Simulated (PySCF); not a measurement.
Order these species by their calculated properties.

All species are isolated and taken at one optimised geometry, non-relativistic unless stated. Electronic properties by PySCF.

Dipoles, sizes and rotational constants follow the conformer. The torsions of the flexible species, by atom-mapped SMILES:
- `[CH2:1]=[CH:2]/[P:3]=[P:4]/[c:5]1[cH:6][cH:7][c:8]([Cl:9])[cH:10][cH:11]1`: C1–C2–P3–P4 180°, P3–P4–C5–C6 0°
- `[CH3:1][CH:2]([CH3:3])[N:4]([CH3:5])[CH2:6][CH:7]=[C:8]([F:9])[F:10]`: C1–C2–N4–C5 -156°, C2–N4–C6–C7 -157°, N4–C6–C7–C8 -130°
- `[N:1]#[C:2][SiH2:3][CH:4]1[CH2:5][CH2:6]1`: C2–Si3–C4–C5 35°
- `[CH3:1][S:2][c:3]1[cH:4][n:5][n:6][c:7]([CH3:8])[c:9]1[CH3:10]`: C1–S2–C3–C4 1°
- `[CH3:1][c:2]1[cH:3][n:4]([CH:5]2[CH2:6][CH2:7]2)[n:8][n:9]1`: C3–N4–C5–C6 -146°
- `[CH3:1][CH2:2][C@@:3]([F:4])([CH:5]([F:6])[F:7])[C@H:8]([CH3:9])[C:10]#[N:11]`: C1–C2–C3–F4 -59°, C2–C3–C5–F6 158°, C2–C3–C8–C9 -71°
- `[F:1]/[CH:2]=[C:3](/[F:4])[C@@H:5]([SiH3:6])[CH:7]1[CH2:8][CH2:9]1`: C2–C3–C5–Si6 111°, C3–C5–C7–C8 156°
- `[CH3:1]/[CH:2]=[CH:3]\[P@+:4]([CH3:5])([NH2:6])[N:7]([CH3:8])[CH3:9]`: C2–C3–P4–C5 176°, C3–P4–N7–C8 -37°, H–N6–P4–C3 -62°, H–N6–P4–C3 73°
- `[SiH3:1][S:2][SiH2:3][PH2:4]`: Si1–S2–Si3–P4 -47°, H–P4–Si3–S2 54°, H–P4–Si3–S2 -39°
- `[CH3:1][CH:2]([CH3:3])[c:4]1[cH:5][n:6][cH:7][n:8][n:9]1`: C1–C2–C4–C5 118°
- `[CH3:1][C@@H:2]1[C@@H:3]([CH2:4][F:5])[C@@:6]1([CH3:7])[S:8](=[O:9])(=[O:10])[O-:11]`: C2–C3–C4–F5 -94°, C3–C6–S8–O9 -64°
- `[CH3:1][CH2:2][c:3]1[cH:4][n:5][n:6][n:7][c:8]1[CH3:9]`: C1–C2–C3–C4 88°

The conformers of `C=N[SiH2][Si@H](OC)C(N)=O` aren't listed.

Question: Rank by HOMO energy, lowest first (PBE0/pcSseg-1 at GFN2-xTB geometries).
A. `C(F)([C@@]([C@H](C)C#N)(CC)F)F`
B. `Cc1c(cnnc1C)SC`
C. `CC1=CN(C2CC2)N=N1`
D. `N#C[SiH2]C1CC1`
E. `N(=C)[SiH2][Si@H](OC)C(N)=O`
F. `CC(C)N(C)CC=C(F)F`
G. `C=C/P=P/c1ccc(Cl)cc1`

Answer: A (-9.12 eV), D (-8.74 eV), C (-7.00 eV), E (-6.76 eV), G (-6.54 eV), B (-6.38 eV), F (-6.19 eV).

Question: Give the two extremes of that set in hartree.

Answer: `CC[C@@](F)(C(F)F)[C@H](C)C#N`: -0.335 Eh; `CC(C)N(C)CC=C(F)F`: -0.228 Eh.

Question: Rank by HOMO–LUMO gap, highest first (PBE0/pcSseg-1 at GFN2-xTB geometries).
A. `C=N[SiH2][Si@H](OC)C(N)=O`
B. `C=C/P=P/C1=CC=C(Cl)C=C1`
C. `CC(C)c1cncnn1`
D. `C/C=C\[P@+](C)(N)N(C)C`
E. `F/C=C(/F)[C@@H]([SiH3])C1CC1`
F. `Cc1cn(C2CC2)nn1`
G. `[SiH3]S[SiH2]P`
H. `CC[C@@](F)(C(F)F)[C@H](C)C#N`

Answer: H (9.82 eV), E (7.29 eV), F (7.06 eV), G (6.92 eV), D (6.27 eV), A (5.62 eV), C (4.78 eV), B (3.58 eV).

Question: Give the two extremes of that set in kcal/mol.

Answer: `C=C/P=P/c1ccc(Cl)cc1`: 83 kcal/mol; `CC[C@@](F)(C(F)F)[C@H](C)C#N`: 226 kcal/mol.

Question: Rank by smallest rotational constant, highest first (GFN2-xTB).
A. `F/C=C(/F)[C@@H]([SiH3])C1CC1`
B. `Cc1cn(C2CC2)nn1`
C. `C[C@@H]1[C@@H](CF)[C@@]1(C)S(=O)(=O)[O-]`
D. `CCc1cnnnc1C`
E. `C/C=C\[P@+](C)(N)N(C)C`
F. `CC(C)N(C)CC=C(F)F`

Answer: D (1.042 GHz), E (0.967 GHz), B (0.911 GHz), A (0.827 GHz), C (0.654 GHz), F (0.553 GHz).

Question: Rank by dipole moment, lowest first (PBE0/pcSseg-1 at GFN2-xTB geometries).
A. `Cc1cn(C2CC2)nn1`
B. `[SiH3]S[SiH2]P`
C. `C(C)[C@@]([C@H](C)C#N)(F)C(F)F`
D. `C(c1cnnnc1C)C`
E. `C=C/P=P/C1=CC=C(Cl)C=C1`
F. `F/C=C(/F)[C@@H]([SiH3])C1CC1`
G. `N#C[SiH2]C1CC1`
H. `CC(C)c1cncnn1`

Answer: F (0.82 D), E (1.08 D), B (1.48 D), H (2.75 D), G (3.87 D), A (4.30 D), C (5.31 D), D (6.04 D).

Question: Give the two extremes of that set in atomic units.

Answer: `F/C=C(/F)[C@@H]([SiH3])C1CC1`: 0.32 au; `CCc1cnnnc1C`: 2.38 au.

Run times: 13 timed runs behind this (PBE0/pcSseg-1 NMR shielding; inputs of 11 to 25 atoms) took 11 s to 5.1 min of wall time each (median 62 s), on one thread of various Arm Neoverse and Intel Xeon processors (where recorded). Some hosts were shared with other jobs, which can slow a run.
